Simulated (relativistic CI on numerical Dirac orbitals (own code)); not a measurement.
# Line list: Electric-dipole lines, Md LII

Computed by Dirac-Coulomb-Breit CI, KLI orbitals optimised for each configuration, a model potential for QED, unscaled Slater integrals (own radial code, finite nucleus).

CI space (outside the closed core [Ar] 3d10): 4s²4p⁶4d¹⁰4f⁴, 4s²4p⁶4d⁹4f⁵, 4s²4p⁶4d¹⁰4f³5s, 4s²4p⁵4d¹⁰4f⁵, 4s²4p⁶4d¹⁰4f³5p, 4s²4p⁶4d¹⁰4f²5s², 4s4p⁶4d¹⁰4f⁵, 4s²4p⁶4d⁹4f⁴5s, 4s²4p⁶4d¹⁰4f²5s5p, 4s²4p⁶4d¹⁰4f³5d, 4s²4p⁶4d⁹4f³5s², 4s²4p⁶4d¹⁰4f²5p², 4s²4p⁶4d¹⁰4f²5s5d, 4s²4p⁶4d¹⁰4f³5f, 4s²4p⁶4d¹⁰4f²5p5d, 4p⁶4d¹⁰4f⁶, 4s²4p⁶4d¹⁰4f³5g, 4s²4p⁶4d¹⁰4f³6s, 4s²4p⁵4d¹⁰4f³5s², 4s²4p⁶4d¹⁰4f³6d. Levels of other configurations are missing.

```
λ vac (nm)                   Lower                    Upper   A (s⁻¹)  E lower (eV)  E upper (eV)
    2.9696   4s²4p⁶4d¹⁰4f⁴ ⁵I4 [1]  4s²4p⁶4d⁹4f⁵ ³I°5 [344]  1.28e+11         0.000       417.518
    2.9734   4s²4p⁶4d¹⁰4f⁴ ³F2 [2]  4s²4p⁶4d⁹4f⁵ ³D°3 [399]  1.42e+11         6.774       423.752
    2.9761   4s²4p⁶4d¹⁰4f⁴ ⁵I4 [1]  4s²4p⁶4d⁹4f⁵ ³I°5 [338]  1.24e+12         0.000       416.599
    2.9824   4s²4p⁶4d¹⁰4f⁴ ⁵I4 [1]  4s²4p⁶4d⁹4f⁵ ³I°5 [333]  2.83e+12         0.000       415.725
    2.9993   4s²4p⁶4d¹⁰4f⁴ ⁵I4 [1]  4s²4p⁶4d⁹4f⁵ ³H°4 [316]  5.46e+11         0.000       413.376
    3.0109   4s²4p⁶4d¹⁰4f⁴ ⁵I4 [1]  4s²4p⁶4d⁹4f⁵ ³H°4 [302]  1.32e+12         0.000       411.788
    3.0151   4s²4p⁶4d¹⁰4f⁴ ⁵I4 [1]  4s²4p⁶4d⁹4f⁵ ³F°4 [297]  1.17e+11         0.000       411.208
    3.0416   4s²4p⁶4d¹⁰4f⁴ ⁵I4 [1]  4s²4p⁶4d⁹4f⁵ ³H°4 [268]  7.87e+10         0.000       407.623
    3.0614   4s²4p⁶4d¹⁰4f⁴ ³F2 [2]  4s²4p⁶4d⁹4f⁵ ³D°1 [301]  1.12e+12         6.774       411.766
    3.0782   4s²4p⁶4d¹⁰4f⁴ ⁵I5 [3]  4s²4p⁶4d⁹4f⁵ ³H°5 [391]  8.09e+10        20.120       422.905
    3.0802   4s²4p⁶4d¹⁰4f⁴ ³F2 [2]  4s²4p⁶4d⁹4f⁵ ³P°2 [287]  3.08e+11         6.774       409.295
    3.0839   4s²4p⁶4d¹⁰4f⁴ ⁵I5 [3]  4s²4p⁶4d⁹4f⁵ ³I°5 [380]  1.33e+11        20.120       422.161
    3.0888   4s²4p⁶4d¹⁰4f⁴ ⁵I5 [3]  4s²4p⁶4d⁹4f⁵ ³H°6 [373]  2.09e+11        20.120       421.516
    3.0924   4s²4p⁶4d¹⁰4f⁴ ³F2 [2]  4s²4p⁶4d⁹4f⁵ ³F°2 [269]  4.85e+11         6.774       407.712
    3.0967   4s²4p⁶4d¹⁰4f⁴ ⁵I5 [3]  4s²4p⁶4d⁹4f⁵ ³I°5 [366]  1.00e+11        20.120       420.496
    3.0990   4s²4p⁶4d¹⁰4f⁴ ⁵I5 [3]  4s²4p⁶4d⁹4f⁵ ³I°6 [362]  4.35e+11        20.120       420.194
    3.1059   4s²4p⁶4d¹⁰4f⁴ ⁵I4 [1]  4s²4p⁶4d⁹4f⁵ ³F°3 [204]  2.63e+11         0.000       399.192
    3.1082   4s²4p⁶4d¹⁰4f⁴ ⁵I4 [1]  4s²4p⁶4d⁹4f⁵ ³G°3 [199]  5.08e+11         0.000       398.896
    3.1146   4s²4p⁶4d¹⁰4f⁴ ⁵I4 [5]  4s²4p⁶4d⁹4f⁵ ³I°5 [380]  9.75e+10        24.090       422.161
    3.1149   4s²4p⁶4d¹⁰4f⁴ ³F2 [2]  4s²4p⁶4d⁹4f⁵ ⁵D°2 [242]  2.16e+11         6.774       404.809
    3.1174   4s²4p⁶4d¹⁰4f⁴ ³K6 [7]  4s²4p⁶4d⁹4f⁵ ⁵H°7 [397]  8.34e+10        25.875       423.593
    3.1189   4s²4p⁶4d¹⁰4f⁴ ⁵I5 [3]  4s²4p⁶4d⁹4f⁵ ⁵G°4 [345]  1.12e+11        20.120       417.646
    3.1212   4s²4p⁶4d¹⁰4f⁴ ⁵I5 [3]  4s²4p⁶4d⁹4f⁵ ³F°4 [342]  2.64e+11        20.120       417.358
    3.1276   4s²4p⁶4d¹⁰4f⁴ ³K6 [7]  4s²4p⁶4d⁹4f⁵ ³I°7 [383]  1.13e+11        25.875       422.290
    3.1293   4s²4p⁶4d¹⁰4f⁴ ⁵I4 [5]  4s²4p⁶4d⁹4f⁵ ³G°3 [364]  2.63e+11        24.090       420.289
    3.1298  4s²4p⁶4d¹⁰4f⁴ ³M8 [10]  4s²4p⁶4d⁹4f⁵ ³L°9 [400]  1.40e+11        27.658       423.798
    3.1311   4s²4p⁶4d¹⁰4f⁴ ³K6 [7]  4s²4p⁶4d⁹4f⁵ ³L°7 [377]  1.41e+11        25.875       421.846
    3.1351   4s²4p⁶4d¹⁰4f⁴ ³L7 [8]  4s²4p⁶4d⁹4f⁵ ³K°8 [385]  1.88e+11        26.951       422.423
    3.1407  4s²4p⁶4d¹⁰4f⁴ ³M8 [10]  4s²4p⁶4d⁹4f⁵ ³K°8 [385]  1.31e+11        27.658       422.423
    3.2495  4s²4p⁶4d¹⁰4f⁴ ³M8 [10]  4s²4p⁶4d⁹4f⁵ ³L°9 [286]  7.31e+10        27.658       409.205
```

Terms are leading LS components. Brackets give the number of a level in order of energy, since labels repeat. The list gives strong lines, with weight on those to low levels, without lines whose two gauges differ by over a factor of 2.5, among the lowest 400 of 9864 levels, so that lines to higher ones, which can be the strongest, are missing. Levels whose partners in the same complex of configurations lie outside the list can be far off, and so can their lines. Rates are taken at the computed energies, electric ones in the length gauge.

At this charge energies of transitions that change n are usually good to better than 1 %, and those within a shell (Δn = 0) to a few per cent.

LS names give the leading component of a level, which can be under half, so a name can repeat, a term be missing and a line seem to break the LS rules.

Time and hardware: the calculation behind this took 11 s on one thread (processor not recorded).
